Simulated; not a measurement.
Computed with an electronic-structure code on PBE0-D4/def2-TZVP structures; ΔE is electronic, products minus reactants. CCSD(T)/CBS adds triple-zeta CCSD(T) − MP2 to the extrapolated MP2 energy (def2 sets, frozen cores). This one scheme is used for every species. DFT in def2-TZVPP. B3LYP here is the variant with VWN-RPA as its local correlation; programs differ in this. Each species was taken in one conformer, which may not be the lowest. Close contacts that the SMILES don't draw, and that count in the energies: H···Al 1.95 Å in `BN([SiH3])[CH2][AlH2]`.

Reaction (hydrogenolysis of a C–N bond): `BN([SiH3])[CH2][AlH2]` + H₂ → `[CH3][AlH2]` + `BN[SiH3]`

| level | ΔE (kcal/mol) | difference from CCSD(T)/CBS |
| --- | --- | --- |
| PBE-D4 | -17.2 | 2.2 |
| r2SCAN-D4 | -19.1 | 0.3 |
| PBE0-D4 | -19.1 | 0.3 |
| B3LYP-D4 | -19.9 | -0.5 |
| ωB97X-V | -20.2 | -0.8 |
| ωB97M-V | -20.2 | -0.8 |
| B2PLYP | -22.4 | -3.0 |
| PBE | -20.0 | -0.6 |
| r2SCAN | -19.9 | -0.5 |
| PBE0 | -21.5 | -2.1 |
| B3LYP | -24.3 | -4.9 |
| HF/def2-TZVPP | -29.9 | -10.5 |
| MP2/def2-TZVPP | -19.1 | 0.3 |
| SCS-MP2/def2-TZVPP | -20.4 | -1.0 |
| CCSD/def2-TZVPP | -21.5 | -2.1 |
| CCSD(T)/def2-TZVPP | -19.5 | -0.1 |
| HF/def2-QZVPP | -29.8 | -10.4 |
| MP2/def2-QZVPP | -19.0 | 0.4 |
| SCS-MP2/def2-QZVPP | -20.4 | -1.0 |
| HF/CBS(def2) | -29.8 | -10.4 |
| MP2/CBS(def2) | -19.0 | 0.4 |
| CCSD/CBS(def2) | -21.4 | -2.0 |
| CCSD(T)/CBS | -19.4 | 0 |

Largest T1 diagnostic among the species: 0.013.

The D4 term adds +4.4 kcal/mol with B3LYP and +2.4 kcal/mol with PBE0; it sums over pairs of atoms, weighted by their polarisabilities, and B3LYP, whose exchange is more repulsive, gets the larger term. In def2-TZVPP, CCSD(T) changes the Hartree–Fock value by +10.4 kcal/mol (the triples alone add +2.0 kcal/mol) and MP2 changes it by +10.8 kcal/mol.

CCSD(T)/CBS has its own doubt, a few kJ/mol and more with outer-core shells, so smaller differences from it don't rank the levels.

Wall times of runs on species here (2 to 14 atoms): PBE0-D4/def2-TZVPP single point (4 runs), 0.05 to 5.5 s each on 2 to 4 threads; wB97X-V/def2-TZVPP single point (4 runs), 0.15 to 14 s each on 2 to 4 threads; PBE0-D4/def2-TZVP relaxation (4 runs), 0.15 s to 1.8 min each on 2 to 4 threads; CCSD(T)/def2-QZVPP single point (2 runs), 0.15 s to 6.2 min each on 2 threads. They ran on Arm Neoverse V1 or Arm Neoverse V2 (where recorded). Some hosts were shared with other jobs. The program was a development build.
